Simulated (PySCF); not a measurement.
Here is a job for PySCF on disilicic acid, (HO)3Si-O-Si(OH)3, set up as a triplet. This is an excited state: the molecule's ground state is a closed-shell singlet.
```python
from pyscf import gto, scf, dft

mol = gto.M(
    atom='''
O     2.808100    0.416000    0.647600
Si    1.463100   -0.424400    0.326900
O     1.660500   -1.346300   -0.986800
O     1.130800   -1.366900    1.598400
O     0.274900    0.665700    0.048100
Si   -1.296400    0.507700   -0.287700
O    -1.741800    1.818200   -1.141000
O    -1.488100   -0.893400   -1.092300
O    -2.244100    0.431200    1.023400
H     3.161800    0.981300   -0.030600
H     0.876400   -1.760700   -1.340100
H     1.171700   -0.994500    2.474200
H    -1.173800    2.118400   -1.844100
H    -2.330500   -1.333000   -1.006200
H    -2.272800    1.180800    1.610100
''',
    basis='def2-svp',
    charge=0,
    spin=2,
    verbose=4,
)

mf = dft.UKS(mol)
mf.xc = 'b3lyp'
mf = mf.density_fit(auxbasis='def2-universal-jkfit')
mf.kernel()
mf.analyze()
```

Task: What HOMO energy (highest occupied spin-up level of the triplet) does DF-B3LYP/def2-SVP run with PySCF give?

Result: -1.01 eV

Task: What dipole moment does DF-B3LYP/def2-SVP give?

Result: 1.34 D

Task: What is the computed total energy (DF-B3LYP/def2-SVP)?

Result: -1108.7004 Eh

Task: Give the nuclear repulsion energy at the level DF-B3LYP/def2-SVP.

Result: 745.8091 Eh

Task: What number of basis functions does DF-B3LYP/def2-SVP give?

Result: 164

The HOMO energy, dipole moment and total energy belong to the triplet on which the SCF converged, which isn't shown to be the lowest triplet.
